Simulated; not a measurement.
Method: PBE0-D3(BJ)/def2-TZVP. In this run the bonds changed from the drawn structure B[SiH]. No frequencies were computed at this level; a stability line speaks of the orbitals, not of the geometry.

Input:
```yaml
crystal:
  periodic: [false, false, false]
  atoms:
    - { symbol: B, position_ang: [-0.778514, 0.053769, -0.037543] }
    - { symbol: Si, position_ang: [1.037501, -0.086916, 0.131208] }
    - { symbol: H, position_ang: [-1.429834, -0.921751, -0.136901] }
    - { symbol: H, position_ang: [-1.30326, 1.081959, 0.193208] }
    - { symbol: H, position_ang: [2.474108, -0.12706, -0.149972] }
basis:
  gaussian: { orbitals: def2-tzvp }
hamiltonian:
  xc: pbe0
  dispersion: d3bj
relax:
  max_steps: 150
```

Output:

```
[...]
these checks for a lower state are left out or cut short: starts, cluster_reference, orbital_swaps, neighbouring_geometries, increment
569 factors; their error is unknown
mean field -8596.10072256 eV, -315.9008749078 hartree, gradient 1.9e-5 eV, S^2 0.000000; 0 other end points of the search recorded, 0 dependent functions left out
reference -8596.10074919 eV, -315.9008758862 hartree; 11, 11 occupied and 75, 75 virtual orbitals, 569 factors
relax step  14: F+E_penalty+E_count = -8596.16419734 eV  Δ(F+E_penalty+E_count) = -8.975e-4 eV  max|allowed force component| = 1.183e-1 eV/Å  Δτ_max = 0.0125 Å  (29 SCF iters, accepted)
these checks for a lower state are left out or cut short: starts, cluster_reference, orbital_swaps, neighbouring_geometries, increment
569 factors; their error is unknown
mean field -8596.10116299 eV, -315.9008910932 hartree, gradient 1.8e-5 eV, S^2 0.000000; 0 other end points of the search recorded, 0 dependent functions left out
reference -8596.10118960 eV, -315.9008920712 hartree; 11, 11 occupied and 75, 75 virtual orbitals, 569 factors
relax step  15: F+E_penalty+E_count = -8596.16462959 eV  Δ(F+E_penalty+E_count) = -4.322e-4 eV  max|allowed force component| = 2.942e-2 eV/Å  Δτ_max = 0.0062 Å  (29 SCF iters, accepted)
these checks for a lower state are left out or cut short: starts, cluster_reference, orbital_swaps, neighbouring_geometries, increment
569 factors; their error is unknown
mean field -8596.10120950 eV, -315.9008928026 hartree, gradient 1.6e-5 eV, S^2 0.000000; 0 other end points of the search recorded, 0 dependent functions left out
reference -8596.10123612 eV, -315.9008937808 hartree; 11, 11 occupied and 75, 75 virtual orbitals, 569 factors
relax step  16: F+E_penalty+E_count = -8596.16467143 eV  Δ(F+E_penalty+E_count) = -4.184e-5 eV  max|allowed force component| = 4.037e-3 eV/Å  Δτ_max = 0.0014 Å  (22 SCF iters, accepted)
these checks for a lower state are left out or cut short: starts, cluster_reference, orbital_swaps, neighbouring_geometries, increment
569 factors; their error is unknown
mean field -8596.10120943 eV, -315.9008928000 hartree, gradient 5.9e-5 eV, S^2 0.000000; 0 other end points of the search recorded, 0 dependent functions left out
reference -8596.10123605 eV, -315.9008937782 hartree; 11, 11 occupied and 75, 75 virtual orbitals, 569 factors
relax step  17: F+E_penalty+E_count = -8596.16467332 eV  Δ(F+E_penalty+E_count) = -1.889e-6 eV  max|allowed force component| = 2.339e-3 eV/Å  Δτ_max = 0.0003 Å  (19 SCF iters, accepted)
these checks for a lower state are left out or cut short: starts, cluster_reference, orbital_swaps, neighbouring_geometries, increment
569 factors; their error is unknown
mean field evaluation 128: about -8596.1012 eV, gradient 6.9e-2 eV
mean field -8596.10121050 eV, -315.9008928391 hartree, gradient 2.1e-5 eV, S^2 0.000000; 0 other end points of the search recorded, 0 dependent functions left out
reference -8596.10123711 eV, -315.9008938173 hartree; 11, 11 occupied and 75, 75 virtual orbitals, 569 factors
relax step  18: F+E_penalty+E_count = -8596.16467680 eV  Δ(F+E_penalty+E_count) = -3.479e-6 eV  max|allowed force component| = 3.264e-3 eV/Å  Δτ_max = 0.0008 Å  (22 SCF iters, accepted)
these checks for a lower state are left out or cut short: starts, cluster_reference, orbital_swaps, neighbouring_geometries, increment
569 factors; their error is unknown
mean field -8596.10122757 eV, -315.9008934665 hartree, gradient 1.9e-5 eV, S^2 0.000000; 0 other end points of the search recorded, 0 dependent functions left out
reference -8596.10125419 eV, -315.9008944448 hartree; 11, 11 occupied and 75, 75 virtual orbitals, 569 factors
relax step  19: F+E_penalty+E_count = -8596.16470616 eV  Δ(F+E_penalty+E_count) = -2.935e-5 eV  max|allowed force component| = 2.226e-2 eV/Å  Δτ_max = 0.0058 Å  (29 SCF iters, accepted)
these checks for a lower state are left out or cut short: starts, cluster_reference, orbital_swaps, neighbouring_geometries, increment
569 factors; their error is unknown
mean field -8596.10129536 eV, -315.9008959577 hartree, gradient 1.9e-5 eV, S^2 0.000000; 0 other end points of the search recorded, 0 dependent functions left out
reference -8596.10132198 eV, -315.9008969361 hartree; 11, 11 occupied and 75, 75 virtual orbitals, 569 factors
relax step  20: F+E_penalty+E_count = -8596.16478407 eV  Δ(F+E_penalty+E_count) = -7.792e-5 eV  max|allowed force component| = 3.918e-2 eV/Å  Δτ_max = 0.0064 Å  (29 SCF iters, accepted)
these checks for a lower state are left out or cut short: starts, cluster_reference, orbital_swaps, neighbouring_geometries, increment
569 factors; their error is unknown
mean field -8596.10180088 eV, -315.9009145352 hartree, gradient 1.9e-5 eV, S^2 0.000000; 0 other end points of the search recorded, 0 dependent functions left out
reference -8596.10182750 eV, -315.9009155136 hartree; 11, 11 occupied and 75, 75 virtual orbitals, 569 factors
relax step  21: F+E_penalty+E_count = -8596.16529795 eV  Δ(F+E_penalty+E_count) = -5.139e-4 eV  max|allowed force component| = 4.676e-2 eV/Å  Δτ_max = 0.0126 Å  (29 SCF iters, accepted)
these checks for a lower state are left out or cut short: starts, cluster_reference, orbital_swaps, neighbouring_geometries, increment
569 factors; their error is unknown
mean field evaluation 160: about -8596.1031 eV, gradient 7.8e-6 eV
mean field -8596.10313475 eV, -315.9009635539 hartree, gradient 7.8e-6 eV, S^2 0.000000; 0 other end points of the search recorded, 0 dependent functions left out
reference -8596.10316139 eV, -315.9009645331 hartree; 11, 11 occupied and 75, 75 virtual orbitals, 569 factors
relax step  22: F+E_penalty+E_count = -8596.16668640 eV  Δ(F+E_penalty+E_count) = -1.388e-3 eV  max|allowed force component| = 1.732e-1 eV/Å  Δτ_max = 0.0338 Å  (30 SCF iters, accepted)
these checks for a lower state are left out or cut short: starts, cluster_reference, orbital_swaps, neighbouring_geometries, increment
569 factors; their error is unknown
mean field -8596.10634816 eV, -315.9010816449 hartree, gradient 7.3e-6 eV, S^2 0.000000; 0 other end points of the search recorded, 0 dependent functions left out
reference -8596.10637483 eV, -315.9010826247 hartree; 11, 11 occupied and 75, 75 virtual orbitals, 569 factors
relax step  23: F+E_penalty+E_count = -8596.16993026 eV  Δ(F+E_penalty+E_count) = -3.244e-3 eV  max|allowed force component| = 2.631e-1 eV/Å  Δτ_max = 0.0331 Å  (30 SCF iters, accepted)
these checks for a lower state are left out or cut short: starts, cluster_reference, orbital_swaps, neighbouring_geometries, increment
569 factors; their error is unknown
mean field -8596.13342929 eV, -315.9020768580 hartree, gradient 2.0e-5 eV, S^2 0.000000; 0 other end points of the search recorded, 0 dependent functions left out
reference -8596.13345596 eV, -315.9020778379 hartree; 11, 11 occupied and 75, 75 virtual orbitals, 569 factors
relax step  24: F+E_penalty+E_count = -8596.19704705 eV  Δ(F+E_penalty+E_count) = -2.712e-2 eV  max|allowed force component| = 4.277e-1 eV/Å  Δτ_max = 0.0982 Å  (32 SCF iters, accepted)
these checks for a lower state are left out or cut short: starts, cluster_reference, orbital_swaps, neighbouring_geometries, increment
569 factors; their error is unknown
mean field -8596.19625711 eV, -315.9043857377 hartree, gradient 2.5e-5 eV, S^2 0.000000; 0 other end points of the search recorded, 0 dependent functions left out
reference -8596.19628349 eV, -315.9043867073 hartree; 11, 11 occupied and 75, 75 virtual orbitals, 569 factors
relax step  25: F+E_penalty+E_count = -8596.25980537 eV  Δ(F+E_penalty+E_count) = -6.276e-2 eV  max|allowed force component| = 9.333e-1 eV/Å  Δτ_max = 0.1346 Å  (32 SCF iters, accepted)
these checks for a lower state are left out or cut short: starts, cluster_reference, orbital_swaps, neighbouring_geometries, increment
569 factors; their error is unknown
mean field -8596.29875822 eV, -315.9081525839 hartree, gradient 2.4e-5 eV, S^2 0.000000; 0 other end points of the search recorded, 0 dependent functions left out
reference -8596.29878445 eV, -315.9081535480 hartree; 11, 11 occupied and 75, 75 virtual orbitals, 569 factors
relax step  26: F+E_penalty+E_count = -8596.36207648 eV  Δ(F+E_penalty+E_count) = -1.023e-1 eV  max|allowed force component| = 1.111e0 eV/Å  Δτ_max = 0.1136 Å  (34 SCF iters, accepted)
these checks for a lower state are left out or cut short: starts, cluster_reference, orbital_swaps, neighbouring_geometries, increment
569 factors; their error is unknown
mean field evaluation 192: about -8596.2247 eV, gradient 7.8e0 eV
mean field -8596.42034892 eV, -315.9126209600 hartree, gradient 2.4e-5 eV, S^2 0.000000; 0 other end points of the search recorded, 0 dependent functions left out
reference -8596.42037518 eV, -315.9126219248 hartree; 11, 11 occupied and 75, 75 virtual orbitals, 569 factors
relax step  27: F+E_penalty+E_count = -8596.48338450 eV  Δ(F+E_penalty+E_count) = -1.213e-1 eV  max|allowed force component| = 1.087e0 eV/Å  Δτ_max = 0.1229 Å  (34 SCF iters, accepted)
these checks for a lower state are left out or cut short: starts, cluster_reference, orbital_swaps, neighbouring_geometries, increment
569 factors; their error is unknown
mean field -8596.43637549 eV, -315.9132099255 hartree, gradient 6.9e-6 eV, S^2 0.000000; 0 other end points of the search recorded, 0 dependent functions left out
reference -8596.43640156 eV, -315.9132108834 hartree; 11, 11 occupied and 75, 75 virtual orbitals, 569 factors
relax step  28: F+E_penalty+E_count = -8596.49936959 eV  Δ(F+E_penalty+E_count) = -1.599e-2 eV  max|allowed force component| = 1.081e0 eV/Å  Δτ_max = 0.0670 Å  (29 SCF iters, accepted)
these checks for a lower state are left out or cut short: starts, cluster_reference, orbital_swaps, neighbouring_geometries, increment
569 factors; their error is unknown
mean field -8596.46424761 eV, -315.9142342069 hartree, gradient 2.1e-5 eV, S^2 0.000000; 0 other end points of the search recorded, 0 dependent functions left out
reference -8596.46427371 eV, -315.9142351663 hartree; 11, 11 occupied and 75, 75 virtual orbitals, 569 factors
relax step  29: F+E_penalty+E_count = -8596.52635326 eV  Δ(F+E_penalty+E_count) = -2.698e-2 eV  max|allowed force component| = 7.538e-1 eV/Å  Δτ_max = 0.1333 Å  (29 SCF iters, accepted)
these checks for a lower state are left out or cut short: starts, cluster_reference, orbital_swaps, neighbouring_geometries, increment
569 factors; their error is unknown
mean field -8596.51737930 eV, -315.9161867606 hartree, gradient 2.7e-5 eV, S^2 0.000000; 0 other end points of the search recorded, 0 dependent functions left out
reference -8596.51740542 eV, -315.9161877204 hartree; 11, 11 occupied and 75, 75 virtual orbitals, 569 factors
relax step  30: F+E_penalty+E_count = -8596.57954075 eV  Δ(F+E_penalty+E_count) = -5.319e-2 eV  max|allowed force component| = 2.406e-1 eV/Å  Δτ_max = 0.0973 Å  (27 SCF iters, accepted)
these checks for a lower state are left out or cut short: starts, cluster_reference, orbital_swaps, neighbouring_geometries, increment
569 factors; their error is unknown
mean field evaluation 224: about -8596.5204 eV, gradient 1.8e-5 eV
mean field -8596.52041435 eV, -315.9162982965 hartree, gradient 2.0e-5 eV, S^2 0.000000; 0 other end points of the search recorded, 0 dependent functions left out
reference -8596.52044048 eV, -315.9162992567 hartree; 11, 11 occupied and 75, 75 virtual orbitals, 569 factors
relax step  31: F+E_penalty+E_count = -8596.58274978 eV  Δ(F+E_penalty+E_count) = -3.209e-3 eV  max|allowed force component| = 1.066e-1 eV/Å  Δτ_max = 0.0146 Å  (30 SCF iters, accepted)
these checks for a lower state are left out or cut short: starts, cluster_reference, orbital_swaps, neighbouring_geometries, increment
569 factors; their error is unknown
mean field -8596.52068901 eV, -315.9163083902 hartree, gradient 2.0e-5 eV, S^2 0.000000; 0 other end points of the search recorded, 0 dependent functions left out
reference -8596.52071514 eV, -315.9163093504 hartree; 11, 11 occupied and 75, 75 virtual orbitals, 569 factors
relax step  32: F+E_penalty+E_count = -8596.58306836 eV  Δ(F+E_penalty+E_count) = -3.186e-4 eV  max|allowed force component| = 2.766e-2 eV/Å  Δτ_max = 0.0033 Å  (29 SCF iters, accepted)
these checks for a lower state are left out or cut short: starts, cluster_reference, orbital_swaps, neighbouring_geometries, increment
569 factors; their error is unknown
mean field -8596.52074318 eV, -315.9163103810 hartree, gradient 1.5e-5 eV, S^2 0.000000; 0 other end points of the search recorded, 0 dependent functions left out
reference -8596.52076931 eV, -315.9163113412 hartree; 11, 11 occupied and 75, 75 virtual orbitals, 569 factors
relax step  33: F+E_penalty+E_count = -8596.58310932 eV  Δ(F+E_penalty+E_count) = -4.096e-5 eV  max|allowed force component| = 3.238e-3 eV/Å  Δτ_max = 0.0023 Å  (23 SCF iters, accepted)
569 factors; their error is unknown
mean field evaluation 256: about -8596.5207 eV, gradient 2.5e-4 eV
mean field -8596.52074318 eV, -315.9163103810 hartree, gradient 1.8e-5 eV, S^2 0.000000; 1 other end points of the search recorded, 0 dependent functions left out
reference -8596.52076931 eV, -315.9163113412 hartree; 11, 11 occupied and 75, 75 virtual orbitals, 569 factors
Total energy: -8596.58313545 eV, -315.9186032544 hartree
Atom 0 at    -0.304323    -0.335412    -0.020107 Å, force    -0.003238     0.001490    -0.001036 eV/Å
Atom 1 at     1.011227     0.348053     1.032562 Å, force    -0.002484    -0.001821     0.000057 eV/Å
Atom 2 at    -1.167613    -0.809695    -0.677489 Å, force     0.002459    -0.001096     0.002856 eV/Å
Atom 3 at    -0.401338     0.945987     0.266445 Å, force     0.002647    -0.000337    -0.000594 eV/Å
Atom 4 at     0.862049    -0.148933    -0.601411 Å, force     0.000616     0.001764    -0.001283 eV/Å
Dipole moment:     0.041953     0.023814     0.031013 e Å
```

Cost: very roughly 40 core-seconds.
